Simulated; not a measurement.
Values are calculated unless marked as measured or tabulated.
Cm25+, 71 electrons, occupied as [Xe] 4f14 5d3 (the NIST ground configuration). Level of theory: non-relativistic Kohn-Sham, LDA (Slater exchange, Perdew-Wang correlation), spin-unpolarised, spherical densities, point nucleus; relativity is left out, which matters for an element this heavy (a radial shooting solver on a logarithmic mesh with Libxc functionals).

Normalised radial functions P(r) = r R(r), r in bohr:

r             4f
0.001151  0.0000
0.001319  0.0000
0.001511  0.0000
0.001717  0.0000
0.001967  0.0000
0.002236  0.0000
0.002562  0.0000
0.002911  0.0000
0.003336  0.0000
0.003821  0.0000
0.004343  0.0000
0.004976  0.0000
0.005656  0.0000
0.006479  0.0001
0.007364  0.0001
0.008437  0.0002
0.009666  0.0004
0.01099   0.0006
0.01259   0.0010
0.01431   0.0015
0.01639   0.0025
0.01863   0.0040
0.02134   0.0065
0.02445   0.0104
0.02779   0.0162
0.03184   0.0255
0.03618   0.0386
0.04146   0.0595
0.04712   0.0880
0.05398   0.1313
0.06185   0.1924
0.07029   0.2706
0.08053   0.3803
0.09153   0.5122
0.1049    0.6844
0.1192    0.8746
0.1365    1.0992
0.1564    1.3327
0.1778    1.5412
0.2037    1.7256
0.2315    1.8400
0.2652    1.8768
0.3015    1.8211
0.3454    1.6679
0.3957    1.4354
0.4497    1.1709
0.5152    0.8763
0.5856    0.6177
0.6709    0.3883
0.7625    0.2273
0.8736    0.1142
1.001     0.0498
1.138     0.0196
1.303     0.0061
1.481     0.0017
1.697     0.0003
1.929     0.0001
2.21      0.0000

4f: eigenvalue -1118.4 eV, 0 radial nodes, <r> = 0.317 bohr, 90 % of the charge inside 0.485 bohr.

Timing: the calculation behind this took 0.1 s of wall time on one thread (processor not recorded).
